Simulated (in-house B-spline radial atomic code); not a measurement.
**Binding energies in Cm⁷⁺**

NIST's tabulated ground configuration is [Xe] 4f14 5d10 5f5 6s2 6p4; each binding energy is the energy of the ion with one electron taken from that subshell, relaxed, less that of the parent. Method: Dirac-Hartree-Fock, average of configuration, Fermi nucleus of rms radius 5.81532 fm. Calculated with a radial B-spline atomic code at the basis-set limit. Energies include first-order Breit, QED and recoil terms.

| subshell | X-ray name | binding energy (eV) | -ε (eV) | relaxation (eV) |
| --- | --- | --- | --- | --- |
| 1s | K | 128337 | 129298.9 | 106.2 |
| 3d5/2 | M5 | 4119.6 | 4161.4 | 35.1 |
| 4s | N1 | 1798.6 | 1820.4 | 15.3 |
| 4d3/2 | N4 | 1031.2 | 1046.6 | 13.9 |
| 4d5/2 | N5 | 977.7 | 991.8 | 13.3 |
| 5s | O1 | 494.8 | 501.7 | 5.3 |
| 5d3/2 | O4 | 232.3 | 235.9 | 3.5 |
| 5d5/2 | O5 | 221.1 | 224.4 | 3.3 |
| 6s | P1 | 148.3 | 149.5 | 0.8 |
| 6p | - | 112.9 | 113.6 | 0.5 |
| 5f | - | 100.3 | 102.0 | 1.8 |

Relaxation = -ε minus the binding energy without Breit, QED and recoil terms.

What does it cost to remove both a 3d5/2 and a 4s electron?

5977.4 eV, which is 59.18 eV more than the two single binding energies together.

What does it cost to remove two 1s electrons?

258880 eV, which is 2206 eV more than the two single binding energies together.

Timing: 38 timed runs behind this took 1 to 2 s of wall time each (median 1.1 s), on one thread (processor not recorded).
